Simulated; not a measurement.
An input meant for OsO₄ (charge 0, singlet).

```yaml
crystal:
  periodic: [false, false, false]
  atoms:
    - {symbol: Os, position_ang: [-0.000003, 0.000003, 0.000002]}
    - {symbol: O, position_ang: [0.010660, -0.018154, 1.692383]}
    - {symbol: O, position_ang: [1.592104, 0.010570, -0.574144]}
    - {symbol: O, position_ang: [-0.805207, 1.385649, -0.544271]}
    - {symbol: O, position_ang: [-0.797554, -1.378057, -0.573960]}
basis:
  gaussian: {orbitals: def2-mTZVPP}
hamiltonian: {xc: {name: HF}}
correlation: {method: mp2, frozen_orbitals: {Os: 0}}
output: {forces: true}
```

```sh
$ dft run in.yaml --threads 2 --pin off --events-out ev --progress --plain --max-ram 4352MiB
```

It prints (some lines left out):

```
Functional definition: HF
Error: "frozen_orbitals" has no count for O
```

**Question.** What is wrong with this run?

**Answer.** Frozen orbitals are typed for one element alone, and the program wants a count for each (the count typed has to fit that element's core, too). The program refused the input.

Run time: the run behind this (5 atoms in its input) lasted 0.05 s of wall time on 2 threads of Arm Neoverse V2. The host was shared, and the program was a development build.
